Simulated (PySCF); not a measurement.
**Assignment exercise: C4ClF2N**

Atom-mapped SMILES (the numbers label the heavy atoms): `[N:1]#[C:2][C:3]#[C:4][C:5]([F:6])([F:7])[Cl:8]`.

- shielding tensors at PBE0/pcSseg-1 (GIAO)
- geometry from GFN2-xTB
- program: PySCF
- relativity neglected, no solvent, a single conformation, equivalent nuclei averaged

References, each an isolated molecule treated in the same way: ¹³C (σ = 186.93 ppm) against TMS.

Assign these signals to the numbered atoms. ¹³C{¹H} NMR (computed): δ 126.0 (C), 109.8 (C), 73.5 (C), 71.3 (C).

## Answers


126.0 → C5, propargylic fully substituted sp3 carbon bonded to Cl and 2 F: 3 electronegative neighbours deshield it
109.8 → C2, nitrile carbon: C≡N carbons fall here, among the sp2 signals but without a proton
73.5 → C3, alkyne carbon: sp carbons lie upfield of alkene carbons because the cylindrical π system leaves one tensor component strongly shielded
71.3 → C4, alkyne carbon

Carbons that carry Cl, above all several Cl atoms, come out too deshielded, partly because spin–orbit coupling is missing. Splittings by ¹⁹F in the carbon and heteronuclear signals aren't shown, as no couplings were computed. Shifts are as computed. Against solution values, carbons near 30 ppm lie about +3 ppm off and those near 130 ppm about +5 ppm; carbons on Cl a further +6 ppm (rms about the fit 2.1 ppm; single classes can miss by 10 ppm). Of 1328 compounds with measured shifts, 309 miss one by over three times the rms of a fit or turn the order of signals round; such compounds aren't used in these exercises. Signals without a measured value on file couldn't be tested in this way; 1H shifts scatter by 0.2 ppm about their fit, and single ones miss by 0.5 ppm.

Run time: the PBE0/pcSseg-1 NMR shielding run behind this (8 atoms in its input) took 8.5 s of wall time on one thread of AMD EPYC 9R14, with a peak memory of 0.69 GiB. The host was shared with other jobs, which can slow a run.
